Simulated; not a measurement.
System: C$_{6}$H$_{13}$, charge 0, multiplicity 2. It need not be the lowest isomer of its formula. 
Geometry from a B3LYP-D3(BJ)/def2-TZVP optimisation:
```
C
C 1 1.4910
H 2 1.0924 1 111.79
H 2 1.0935 3 108.30 1 123.32
H 2 1.1027 3 106.75 4 113.87
C 1 1.4914 2 117.58 3 167.36
H 6 1.0909 1 112.67 2 -160.22
H 6 1.0925 7 107.99 1 -123.09
H 6 1.1027 7 106.59 8 -113.86
C 1 1.5036 2 118.10 3 -34.43
H 10 1.0963 1 107.00 2 37.68
C 10 1.5315 11 107.49 1 -122.59
H 12 1.0914 10 111.26 11 65.29
H 12 1.0918 13 108.15 10 121.40
H 12 1.0919 13 108.02 14 115.90
C 10 1.5437 11 106.87 1 119.11
H 16 1.0911 10 111.34 11 -60.28
H 16 1.0925 17 108.05 10 121.69
H 16 1.0926 17 108.01 18 116.42
```
Charge 0, spin multiplicity 2.

Property: atomisation energy (electronic, to ground-state atoms), in kcal/mol. Correlated levels leave the core frozen unless marked. Open shells are spin-unrestricted. Spin-orbit coupling is left out. Non-relativistic. The coupled-cluster limit lacks core correlation, which all-electron functionals hold. Basis-set limits of correlation are two-point, X^-3; Hartree-Fock from the larger set. The bracket is a focal-point correction in the basis named.

```json
[
 {"level": "PBE-D3(BJ)/def2-TZVPD", "program": "unnamed code + dftd3", "atomisation energy (kcal/mol)": "1820.0"},
 {"level": "PBE-D4/def2-TZVPD", "program": "unnamed code + dftd4", "atomisation energy (kcal/mol)": "1819.3"},
 {"level": "BLYP-D3(BJ)/def2-TZVPD", "program": "unnamed code + dftd3", "atomisation energy (kcal/mol)": "1777.6"},
 {"level": "revPBE/def2-TZVPD", "program": "unnamed code", "atomisation energy (kcal/mol)": "___"},
 {"level": "PBE0/def2-SVP", "program": "unnamed code", "atomisation energy (kcal/mol)": "1812.5"},
 {"level": "PBE0-D4/def2-TZVPD", "program": "unnamed code + dftd4", "atomisation energy (kcal/mol)": "1802.1"},
 {"level": "CAM-B3LYP/def2-TZVPD", "program": "unnamed code", "atomisation energy (kcal/mol)": "1788.7"},
 {"level": "SCS-MP2/STO-3G", "program": "unnamed code", "atomisation energy (kcal/mol)": "1874.9"},
 {"level": "SCS-MP2/cc-pVDZ", "program": "unnamed code", "atomisation energy (kcal/mol)": "1675.3"},
 {"level": "RI-MP2/CBS(cc-pVTZ,cc-pVQZ)+[CCSD(T)-MP2]/cc-pVTZ", "program": "unnamed code", "atomisation energy (kcal/mol)": "___"}
]
```

Fill in the missing entries.


- revPBE/def2-TZVPD, atomisation energy (kcal/mol): 1753.8
- RI-MP2/CBS(cc-pVTZ,cc-pVQZ)+[CCSD(T)-MP2]/cc-pVTZ, atomisation energy (kcal/mol): 1786.7
